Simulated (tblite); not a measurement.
Species: C7H13BN2.
Bonds: C1–C2, C2–C3 (triple), C3–C4, C4–C5, C5–N6 (triple), N6–B7, B7–N8, N8–C9, N8–C10. Hydrogens: H11, H12, H13 on C1; H14, H15 on C4; H16, H17 on B7; H18, H19, H20 on C9; H21, H22, H23 on C10.
Bond orders are those of one Lewis drawing.

Computed with GFN2-xTB (tblite), gas phase: L-BFGS steps from a force-field or distance-geometry start until the largest atomic force falls under 0.01 eV/Å.

Step 62: E = -778.3757 eV
```
atom  x, y, z in Å  |  force x, y, z in eV/Å
C1      4.2004   -1.3495    0.6612   -0.003  -0.007  -0.001
C2      3.4172   -0.1696    0.3820    0.006  -0.001   0.008
C3      2.7913    0.8257    0.1533   -0.008   0.004  -0.009
C4      2.0126    2.0262   -0.1249    0.000   0.006   0.006
C5      0.6146    1.6923   -0.2038   -0.005  -0.019  -0.015
N6     -0.4909    1.3943   -0.2940    0.006   0.008  -0.005
B7     -1.9151    1.0380   -0.5658   -0.004  -0.008   0.009
N8     -2.2441   -0.1884    0.2771   -0.003   0.010  -0.005
C9     -3.6442   -0.3916    0.5488    0.003   0.004  -0.004
C10    -1.6136   -1.4108   -0.1564   -0.005   0.016   0.004
H11     4.9438   -1.4957   -0.1212    0.011  -0.003  -0.001
H12     3.5507   -2.2224    0.7001   -0.016  -0.006  -0.001
H13     4.7062   -1.2417    1.6198    0.006   0.001   0.000
H14     2.1707    2.7640    0.6699   -0.004   0.012   0.006
H15     2.3275    2.4614   -1.0810    0.002   0.007   0.007
H16    -2.5374    1.9967   -0.2294   -0.011  -0.009  -0.002
H17    -1.9161    0.8616   -1.7585    0.001   0.003  -0.001
H18    -3.7656   -1.1625    1.3179    0.012   0.003   0.003
H19    -4.2185   -0.7119   -0.3391    0.000  -0.005  -0.012
H20    -4.0803    0.5361    0.9135    0.012  -0.001   0.012
H21    -1.7664   -2.1947    0.5935    0.001   0.010  -0.008
H22    -2.0066   -1.7843   -1.1202    0.009  -0.008   0.011
H23    -0.5408   -1.2461   -0.2684   -0.009  -0.016  -0.002
```

Step 63: E = -778.3758 eV
```
atom  x, y, z in Å  |  force x, y, z in eV/Å
C1      4.1975   -1.3503    0.6608   -0.002  -0.009  -0.002
C2      3.4150   -0.1696    0.3823    0.002   0.004   0.008
C3      2.7901    0.8265    0.1544   -0.005  -0.004  -0.007
C4      2.0120    2.0276   -0.1230    0.002   0.008   0.006
C5      0.6142    1.6940   -0.2052    0.008  -0.019  -0.014
N6     -0.4909    1.3956   -0.2970    0.002   0.003  -0.003
B7     -1.9141    1.0372   -0.5682   -0.019  -0.005  -0.007
N8     -2.2423   -0.1888    0.2753   -0.004   0.016   0.009
C9     -3.6419   -0.3911    0.5505   -0.002  -0.001  -0.005
C10    -1.6122   -1.4117   -0.1572   -0.009   0.020   0.005
H11     4.9403   -1.4965   -0.1223    0.011  -0.003   0.001
H12     3.5476   -2.2230    0.6994   -0.017  -0.004  -0.001
H13     4.7039   -1.2434    1.6193    0.005   0.001  -0.003
H14     2.1682    2.7637    0.6738   -0.002   0.013   0.006
H15     2.3295    2.4648   -1.0773    0.000   0.007   0.007
H16    -2.5372    1.9967   -0.2331   -0.008  -0.019  -0.004
H17    -1.9157    0.8589   -1.7612    0.003   0.008   0.008
H18    -3.7624   -1.1605    1.3213    0.016   0.004   0.003
H19    -4.2181   -0.7132   -0.3354    0.001  -0.006  -0.015
H20    -4.0782    0.5372    0.9141    0.019  -0.002   0.012
H21    -1.7618   -2.1942    0.5949   -0.001   0.013  -0.010
H22    -2.0084   -1.7872   -1.1189    0.012  -0.010   0.011
H23    -0.5398   -1.2462   -0.2728   -0.012  -0.018  -0.004
```

Step 64: E = -778.3760 eV
```
atom  x, y, z in Å  |  force x, y, z in eV/Å
C1      4.1928   -1.3516    0.6600    0.000  -0.008  -0.004
C2      3.4114   -0.1697    0.3829   -0.003   0.011   0.007
C3      2.7880    0.8279    0.1562    0.002  -0.016  -0.002
C4      2.0111    2.0301   -0.1197    0.005   0.008   0.005
C5      0.6137    1.6964   -0.2079    0.025  -0.014  -0.011
N6     -0.4911    1.3980   -0.3020   -0.005  -0.005  -0.001
B7     -1.9129    1.0360   -0.5721   -0.035   0.003  -0.029
N8     -2.2395   -0.1890    0.2726   -0.005   0.019   0.027
C9     -3.6381   -0.3902    0.5532   -0.008  -0.009  -0.006
C10    -1.6100   -1.4127   -0.1585   -0.013   0.020   0.006
H11     4.9349   -1.4977   -0.1239    0.008  -0.002   0.005
H12     3.5422   -2.2240    0.6983   -0.016   0.002   0.000
H13     4.7002   -1.2460    1.6183    0.001   0.001  -0.007
H14     2.1640    2.7635    0.6802   -0.001   0.011   0.005
H15     2.3327    2.4704   -1.0712   -0.003   0.008   0.006
H16    -2.5370    1.9963   -0.2393   -0.006  -0.031  -0.007
H17    -1.9149    0.8547   -1.7653    0.004   0.014   0.018
H18    -3.7568   -1.1572    1.3269    0.021   0.006   0.001
H19    -4.2173   -0.7154   -0.3297    0.003  -0.005  -0.015
H20    -4.0743    0.5389    0.9152    0.027  -0.003   0.009
H21    -1.7543   -2.1931    0.5970   -0.005   0.017  -0.009
H22    -2.0111   -1.7920   -1.1166    0.014  -0.011   0.008
H23    -0.5385   -1.2466   -0.2801   -0.012  -0.015  -0.005
```

Step 65: E = -778.3763 eV
```
atom  x, y, z in Å  |  force x, y, z in eV/Å
C1      4.1847   -1.3539    0.6586    0.003  -0.006  -0.006
C2      3.4055   -0.1697    0.3842   -0.008   0.018   0.005
C3      2.7845    0.8299    0.1591    0.011  -0.028   0.006
C4      2.0096    2.0342   -0.1141    0.008   0.006   0.002
C5      0.6130    1.7001   -0.2123    0.044  -0.006  -0.003
N6     -0.4914    1.4023   -0.3099   -0.013  -0.018   0.001
B7     -1.9114    1.0341   -0.5792   -0.045   0.014  -0.052
N8     -2.2348   -0.1890    0.2683   -0.005   0.018   0.044
C9     -3.6317   -0.3889    0.5578   -0.015  -0.018  -0.005
C10    -1.6066   -1.4140   -0.1606   -0.015   0.012   0.004
H11     4.9260   -1.5001   -0.1265    0.002  -0.003   0.009
H12     3.5326   -2.2255    0.6963   -0.011   0.011   0.000
H13     4.6941   -1.2505    1.6163   -0.004  -0.001  -0.012
H14     2.1570    2.7633    0.6910    0.001   0.005   0.003
H15     2.3380    2.4800   -1.0607   -0.007   0.009   0.005
H16    -2.5374    1.9951   -0.2503   -0.007  -0.041  -0.010
H17    -1.9126    0.8481   -1.7721    0.003   0.021   0.023
H18    -3.7467   -1.1514    1.3369    0.025   0.007  -0.004
H19    -4.2158   -0.7199   -0.3202    0.008  -0.002  -0.011
H20    -4.0673    0.5417    0.9168    0.033  -0.003   0.006
H21    -1.7418   -2.1908    0.6003   -0.011   0.021  -0.004
H22    -2.0156   -1.8004   -1.1125    0.013  -0.008   0.005
H23    -0.5365   -1.2477   -0.2928   -0.010  -0.008  -0.006
```

Problem. Estimate the geometry and energy of step 66. (The exact step hangs on the optimiser's Hessian estimate; all steps are aligned on step 65, rigid shifts and turns removed.)

Solution. E = -778.3768 eV, largest force 0.078 eV/Å
```
atom  x, y, z in Å  |  force x, y, z in eV/Å
C1      4.1728   -1.3574    0.6564    0.006  -0.001  -0.006
C2      3.3969   -0.1696    0.3865   -0.011   0.021   0.001
C3      2.7793    0.8327    0.1635    0.020  -0.032   0.015
C4      2.0076    2.0401   -0.1057    0.008   0.002  -0.002
C5      0.6122    1.7052   -0.2184    0.053   0.005   0.008
N6     -0.4921    1.4087   -0.3206   -0.017  -0.032   0.002
B7     -1.9100    1.0315   -0.5903   -0.040   0.021  -0.063
N8     -2.2280   -0.1884    0.2625   -0.003   0.010   0.048
C9     -3.6225   -0.3875    0.5644   -0.015  -0.023  -0.002
C10    -1.6020   -1.4155   -0.1638   -0.012  -0.002   0.002
H11     4.9128   -1.5036   -0.1302   -0.005  -0.003   0.010
H12     3.5182   -2.2274    0.6932   -0.006   0.020   0.000
H13     4.6850   -1.2574    1.6132   -0.010  -0.003  -0.014
H14     2.1467    2.7633    0.7066    0.003  -0.006  -0.001
H15     2.3452    2.4938   -1.0453   -0.012   0.008   0.005
H16    -2.5387    1.9927   -0.2668   -0.014  -0.046  -0.012
H17    -1.9079    0.8390   -1.7819   -0.001   0.026   0.019
H18    -3.7307   -1.1424    1.3521    0.027   0.005  -0.011
H19    -4.2131   -0.7276   -0.3062    0.016   0.003   0.000
H20    -4.0563    0.5458    0.9188    0.033  -0.003   0.001
H21    -1.7237   -2.1868    0.6051   -0.020   0.025   0.004
H22    -2.0224   -1.8128   -1.1063    0.010   0.001   0.003
H23    -0.5340   -1.2495   -0.3123   -0.010   0.005  -0.005
```

The energy changes by -0.0005 eV. The first-order estimate −F·Δx gives -0.0006 eV and the mean of the old and new forces, exact on a quadratic surface, -0.0005 eV. The step makes an angle of 86° with the force vector and moves no atom by more than 0.024 Å.

What follows is the cost of the whole relaxation. The run took 3.1 s on one thread, Arm Neoverse N1 (aarch64), no GPU (shared host).
